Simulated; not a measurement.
A set of 12 reactions (ligand exchange), with CCSD(T)/CBS values in kJ/mol:

```json
{"reaction": "`O[SiH2][SiH2][SiH2]Cl` + `OCO` → `OCO[SiH2]O` + `[SiH3][SiH2]Cl`", "ΔE": "-113.1"}
{"reaction": "`CNC[SiH2]Cl` + `CN[SiH2]Cl` → `CN([SiH2]Cl)[SiH2]Cl` + `CNC`", "ΔE": "-78.6"}
{"reaction": "`BC(F)CCl` + `OB[SiH2][AlH2]` → `BOB[SiH2][AlH2]` + `FCCCl`", "ΔE": "-123.3"}
{"reaction": "`OCSP` + `N=C=O` → `O=C=NP` + `OCS`", "ΔE": "30.6"}
{"reaction": "`NC#C[SiH2][SiH3]` + `OB(S)S` → `[SiH3]OB(S)S` + `NC#C[SiH3]`", "ΔE": "-87.3"}
{"reaction": "`[SiH3]C(Cl)Br` + `O[SiH](O)Br` → `O[SiH](Br)O[SiH3]` + `ClCBr`", "ΔE": "-109.6"}
{"reaction": "`C[Se]BCl` + `CCO` → `CCOBCl` + `C[SeH]`", "ΔE": "-63.4"}
{"reaction": "`Cl[SiH2]S[SiH2]Cl` + `C[SeH]` → `C[Se][SiH2]Cl` + `S[SiH2]Cl`", "ΔE": "-1.1"}
{"reaction": "`O[SiH2]O[SiH2]S` + `OCO` → `OCO[SiH2]S` + `O[SiH2]O`", "ΔE": "20.7"}
{"reaction": "`[OH][Sc]([F])[Cl]` + CH₃OH → `C[O][Sc]([OH])[Cl]` + H–F", "ΔE": "32.8"}
{"reaction": "`OB(O)[Te][SiH3]` + `CO[SiH](O)Cl` → `CO[SiH](Cl)O[SiH3]` + `OB(O)[TeH]`", "ΔE": "-36.1"}
{"reaction": "`OP[SiH2][GaH2]` + CH₃OH → `C[O][GaH2]` + `OP[SiH3]`", "ΔE": "-11.7"}
```

Gas-phase electronic energies from the program, PBE0-D4/def2-TZVP geometries. CCSD(T)/CBS is the MP2 limit (def2-TZVPP, def2-QZVPP) plus CCSD(T) − MP2 in def2-TZVPP, frozen cores. This one scheme is used for every species. Functionals use def2-TZVPP. B3LYP here is the variant with VWN-RPA as its local correlation; programs differ in this. def2 core potentials past Kr. For Br, Ga, Sc, Se, Te outer-core shells are correlated without core-valence functions, which leaves a few kJ/mol of doubt a bond. Scalar relativity is left out up to krypton. Each species was taken in one conformer, which may not be the lowest. Close contacts that the SMILES don't draw, and that count in the energies: Ga···O 2.19 Å in `OP[SiH2][GaH2]`.

(1) Give the mean, mean absolute and largest difference (level minus CCSD(T)/CBS, kJ/mol) for: PBE-D4, r2SCAN-D4, B3LYP-D4, ωB97X-V, ωB97M-V, B2PLYP, PBE, B3LYP, SCS-MP2/def2-TZVPP, CCSD(T)/def2-TZVPP, HF/def2-QZVPP, MP2/def2-QZVPP, MP2/CBS(def2), CCSD/CBS(def2). (Estimate.)

The largest T1 diagnostic in the set is 0.018, for `N=C=O` (customary mark 0.02).

CCSD(T)/CBS is a level of theory with its own doubt, and the functionals carry their triple-zeta basis error, so these figures describe this set and don't rank the functionals.

Answers

(1) The calculation gave: 
```tsv
level	mean	mean absolute	largest
PBE-D4	10.5	10.8	26.6
r2SCAN-D4	3.0	3.9	13.8
B3LYP-D4	-1.4	4.2	10.1
ωB97X-V	0.5	4.4	16.1
ωB97M-V	0.3	3.7	13.9
B2PLYP	-3.5	5.4	-12.4
PBE	9.6	10.9	27.8
B3LYP	-2.9	6.9	15.2
SCS-MP2/def2-TZVPP	-5.2	6.3	-11.9
CCSD(T)/def2-TZVPP	-0.9	2.1	4.5
HF/def2-QZVPP	-15.1	19.2	-30.4
MP2/def2-QZVPP	-1.9	3.1	-7.5
MP2/CBS(def2)	-1.1	3.3	-7.0
CCSD/CBS(def2)	-1.9	2.5	-4.9
```

Wall-clock times of runs on species here (2 to 13 atoms): PBE-D4/def2-TZVPP single point (45 runs), 0.2 to 11 s each on 2 to 4 threads, plus one NVIDIA H100 GPU for 2 of the runs; B3LYP-D4/def2-TZVPP single point (45 runs), 0.25 to 12 s each on 2 to 4 threads, plus one NVIDIA H100 GPU for 2 of the runs; B97M-V/def2-TZVPP single point (32 runs), 0.45 to 18 s each on 2 to 4 threads; wB97M-V/def2-TZVPP single point (45 runs), 0.55 to 22 s each on 2 to 4 threads, plus one NVIDIA H100 GPU for 2 of the runs; PBE0-D4/def2-TZVP relaxation (45 runs), 0.76 s to 4.5 min each on 2 to 4 threads, plus one NVIDIA H100 GPU for 6 of the runs; PBE0-D4/def2-TZVP vibrational analysis (32 runs), 1.2 s to 5.7 min each on 2 to 4 threads, plus one NVIDIA H100 GPU for one of the runs. They ran on various AMD EPYC, Arm Neoverse and Intel Xeon processors (where recorded). Some hosts and some GPUs were shared with other jobs. The program was a development build.
